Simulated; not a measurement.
Reactions of Cl3HSTi (`[SH][Ti]([Cl])([Cl])[Cl]`).

Calculated with an electronic-structure code (gas phase, PBE0-D4/def2-TZVP geometries, no zero-point term in ΔE). CBS: MP2 limit from def2 TZ/QZ plus the TZ coupled-cluster correction, frozen cores. This one scheme is used for every species. Functionals use def2-TZVPP. Elements past krypton have def2 core potentials. For I, Ti outer-core shells are correlated without core-valence functions, which leaves a few kJ/mol of doubt a bond. Scalar relativity is left out up to krypton. One conformer a species, not always the lowest.

```
                                                                                             reaction  ωB97X-V (kJ/mol)  r2SCAN-D4 (kJ/mol)  MP2/CBS(def2) (kJ/mol)
                                `[SH][Ti]([Cl])([Cl])[Cl]` + CH₃SH → `C[S][Ti]([Cl])([Cl])[Cl]` + H₂S                -7                  -9                     -15
`[SH][Ti]([Cl])([Cl])[Cl]` + `[CH3][Al]([Cl])[I]` → `[Cl][Ti]([Cl])([Cl])[I]` + `[CH3][Al]([SH])[Cl]`                -7                 -13                     -19
            `[SH][Ti]([Cl])([Cl])[Cl]` + `O[Si]1(O)CO1` → `[OH][Ti]([Cl])([Cl])[Cl]` + `O[Si]1(S)CO1`                -5                   7                      23
            `[SH][Ti]([Cl])([Cl])[Cl]` + `C[S][Zn][Cl]` → `[Cl][Ti]([Cl])([Cl])[Cl]` + `C[S][Zn][SH]`               -17                 -19                     -12
```

Give the CCSD(T)/CBS values in the same order. (Best estimate.)

Computed: -12, -12, 12, -13 kJ/mol.

Largest T1 diagnostic: 0.026, for `[SH][Ti]([Cl])([Cl])[Cl]`, so its coupled-cluster energy is less sure.

Wall-clock times of runs on species here (3 to 9 atoms): PBE0-D4/def2-TZVPP single point (13 runs), 0.25 to 8.6 s each; wB97X-V/def2-TZVPP single point (13 runs), 0.45 to 17 s each; PBE0-D4/def2-TZVP relaxation (13 runs), 0.6 to 59 s each; PBE0-D4/def2-TZVP vibrational analysis (12 runs), 2.9 s to 3.7 min each. They ran on 2 to 8 threads of various AMD EPYC, Arm Neoverse and Intel Xeon processors (where recorded). Some hosts were shared, and the program was a development build.
